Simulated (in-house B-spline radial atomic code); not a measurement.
Configurations of U4+, with energies counted from [Rn] (5f5/2)2. All numbers are computed (Dirac-Hartree-Fock, average of each configuration as written; Fermi nucleus of rms radius 5.8571 fm) with a radial B-spline atomic code at the basis-set limit, not measured. Energies include first-order Breit, QED and recoil terms.

Occupations are held fixed; configurations that lie above the ionisation limit could autoionise.

| configuration | E - E(ref) (eV) | highest orbital | its <r> (bohr) |
| --- | --- | --- | --- |
| [Rn] (5f5/2)1 (6d3/2)1 | 6.5839 | 6d3/2 | 2.268 |
| [Rn] (5f5/2)1 (9p3/2)1 | 34.403 | 9p3/2 | 9.339 |
| [Rn] (5f5/2)1 (8g7/2)1 | 39.817 | 8g7/2 | 16.76 |
| [Xe] 4f14 5d10 (5f5/2)1 (5f7/2)1 6s2 (6p1/2)1 (6p3/2)4 (8d3/2)1 | 59.351 | 8d3/2 | 7.598 |
| [Xe] 4f14 5d10 (5f5/2)2 6s2 (6p1/2)1 (6p3/2)4 (10g9/2)1 | 67.736 | 10g9/2 | 27.47 |
| [Xe] 4f14 (5d3/2)4 (5d5/2)5 (5f5/2)1 (5f7/2)1 6s2 6p6 9s1 | 132.68 | 9s1/2 | 8.174 |

(1) Order these further configurations by energy, lowest first.
A. [Rn] (5f5/2)1 (5f7/2)1
B. [Xe] (4f5/2)5 (4f7/2)8 5d10 (5f7/2)2 6s2 6p6 (10p3/2)1
C. [Xe] 4f14 5d10 (5f5/2)2 6s2 (6p1/2)1 (6p3/2)4 (9p3/2)1
D. [Xe] 4f14 5d10 (5f5/2)1 (5f7/2)1 (5g9/2)1 6s2 (6p1/2)2 (6p3/2)3
E. [Rn] (5f7/2)2

(2) How far above the reference does [Xe] (4f5/2)6 (4f7/2)7 5d10 (5f5/2)2 6s2 6p6 (9g7/2)1 lie?

Answers

(1) A (1.1159 eV), E (1.6949 eV), D (47.86 eV), C (60.4 eV), B (432.52 eV).

(2) 423.27 eV; its least bound orbital is 9g7/2 with <r> = 21.78 bohr.

Cost: 13 timed runs behind this took 1.2 to 3.2 s of wall time each (median 1.5 s), on one thread (processor not recorded).
